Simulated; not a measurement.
A nudged elastic band was laid between two geometries of BrH + Ge2H6 (10 atoms, charge 0, multiplicity 1).

Theory: RKS B3LYP-D4/def2-SVP.

```yaml
movable_images: 7
climbing_image: yes
spring: 5.0 eV/Å²
optimiser: quadratic models (default)
start_path: through a guess of the saddle point
force_threshold: 0.05 eV/Å
iteration_limit: 60
end_points: relaxed
```

Image 0:

```xyz
10
Properties=species:S:1:pos:R:3
Ge 0.293 -0.014 0.130
Ge 0.300 0.011 2.571
H -1.055 -0.489 3.127
H 1.397 -0.917 3.135
H 0.529 1.436 3.116
H 1.751 -0.029 -0.379
H -0.414 1.239 -0.420
H -0.425 -1.276 -0.387
Br -3.654 0.235 1.022
H -2.824 -0.195 2.107
```

Image 8:

```xyz
10
Properties=species:S:1:pos:R:3
Ge -0.494 0.229 -0.681
Ge -0.159 -0.299 3.440
H -0.486 -0.680 4.897
H 1.081 -1.086 2.974
H 0.135 1.210 3.355
H 0.536 0.878 0.258
H -0.225 0.600 -2.149
H -0.547 -1.294 -0.487
Br -2.590 1.085 -0.119
H -1.354 -0.643 2.535
```

Which bonds break or form, and what moves?

Bonds broken: Ge1–Ge2, Br9–H10. Bonds formed: Ge1–Br9, Ge2–H10. BrH + Ge2H6 becomes BrGeH3 + GeH4.

What energy profile does the band end with?

It converged. The highest image is number 3 of 0 to 8, 1.82 eV above the first end and 2.29 eV above the last; the last end lies 0.47 eV below the first. Neighbouring images differ by up to 1.3 eV, so the band resolves the path poorly. A vibrational analysis at the climbing image gives one clearly imaginary mode, 740i cm⁻¹: a first-order saddle point. The orbitals stay closed-shell, which can raise the energy where a bond breaks towards radicals; this wasn't checked here.

| image | path coordinate (Å) | energy (eV) | Ge1–Ge2 (Å) | Br9–H10 (Å) | Ge1–Br9 (Å) |
| --- | --- | --- | --- | --- | --- |
| 0 | 0.00 | 0.00 | 2.44 | 1.43 | 4.05 |
| 1 | 0.98 | 0.04 | 2.45 | 1.43 | 3.87 |
| 2 | 1.95 | 0.49 | 2.52 | 1.47 | 3.38 |
| 3 | 2.93 | 1.82 | 2.84 | 2.01 | 2.95 |
| 4 | 3.90 | 0.78 | 3.33 | 2.33 | 2.48 |
| 5 | 4.88 | -0.17 | 3.85 | 2.54 | 2.35 |
| 6 | 5.86 | -0.44 | 4.29 | 3.01 | 2.33 |
| 7 | 6.84 | -0.46 | 4.34 | 3.33 | 2.33 |
| 8 | 7.81 | -0.47 | 4.17 | 3.40 | 2.33 |

What is the geometry of the highest image?


```xyz
10
Properties=species:S:1:pos:R:3:forces:R:3
Ge -0.260 0.043 0.027 0.01 0.00 0.00
Ge -0.051 -0.015 2.861 -0.01 0.00 0.01
H -1.140 -0.172 3.933 0.00 0.00 0.00
H 0.943 -1.187 2.855 0.00 -0.01 0.00
H 0.666 1.342 2.942 0.01 0.01 0.00
H 1.266 0.148 0.344 0.00 0.00 0.00
H -0.700 1.356 -0.615 0.00 0.00 0.00
H -0.513 -1.294 -0.664 0.00 0.00 0.00
Br -3.094 -0.153 0.806 0.00 0.00 0.00
H -1.220 -0.068 1.532 0.00 0.00 0.01
```

The band took 23 iterations and about 27 core-minutes.

The run took 7.3 min on 4 threads of Arm Neoverse V1 (shared host), peak memory 0.43 GiB.
